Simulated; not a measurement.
```yaml
crystal:
  periodic: [false, false, false]
  atoms:
    - {symbol: F, position_ang: [-0.071690, -1.348850, 2.267966]}
    - {symbol: C, position_ang: [-0.096638, -0.618505, 1.163771]}
    - {symbol: C, position_ang: [-0.870956, 0.436295, 0.958996]}
    - {symbol: C, position_ang: [-0.571366, 0.988292, -0.386404]}
    - {symbol: F, position_ang: [-1.698487, 1.138353, -1.142549]}
    - {symbol: F, position_ang: [-0.042539, 2.248482, -0.296776]}
    - {symbol: C, position_ang: [0.415497, 0.018275, -1.043194]}
    - {symbol: C, position_ang: [0.821992, -0.976472, 0.051239]}
    - {symbol: H, position_ang: [-1.586534, 0.871982, 1.640128]}
    - {symbol: H, position_ang: [1.260033, 0.571515, -1.451619]}
    - {symbol: H, position_ang: [-0.093665, -0.483985, -1.865182]}
    - {symbol: H, position_ang: [0.691623, -2.019699, -0.247634]}
    - {symbol: H, position_ang: [1.863231, -0.860483, 0.366056]}
basis:
  gaussian: {orbitals: cc-pVDZ}
hamiltonian: {xc: {name: wB97X}}
scf: {lower_state_search: off}
charge: 1
output: {forces: true}
```

```sh
$ dft run in.yaml --threads 4 --pin off --events-out ev --progress --plain --max-ram 11315MiB
```

**Question.** How does the program answer? (Best estimate.)

**Answer.** The program gave: The input was rejected before any iteration.
```
Error: YAML parse error: error: line 21 column 1: unknown field `charge`, expected one of crystal, accuracy, basis, kpoints, hamiltonian, magnetization, projection, total_charge, correlation, batch, efield, external_charges, scf, relax, neb, saddle, md, ramp, phonons, dielectric, real_time, elastic, magnetic_configurations, gw, evaluate, workflow, output, checkpoint, execution
19 | hamiltonian: {xc: {name: wB97X}}
20 | scf: {lower_state_search: off}
21 | charge: 1
22 | output: {forces: true}
```
